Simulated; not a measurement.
Results of a calculation; reference values are marked as such.
Coulomb parameter of the 4d shell of the technetium ion Tc+ in the model configuration [Kr] 4d5 5s1, as a second difference U = [E(n + 0.5) + E(n - 0.5) - 2 E(n)] / (0.5)^2 with all orbitals relaxed. "Bare": the charge of the atom changes with n. "Screened": the 5s shell takes up the change at fixed total charge, which measures U(4d,4d) + U(5s,5s) - 2 U(4d,5s). Code: a radial shooting solver on a logarithmic mesh with Libxc functionals. Model: scalar-relativistic Kohn-Sham, PBE, spin-unpolarised, spherical densities, finite nucleus; Fermi nuclear charge, rms radius 4.4112 fm. Estimate both.

Answer. U(bare) = 10.692 eV, U(screened by 5s) = 1.502 eV, against the Slater integral F0(4d,4d) = 14.850 eV with frozen orbitals.

Cost: 5 timed runs behind this took 0.13 to 0.14 s of wall time each (median 0.14 s), on one thread (processor not recorded).
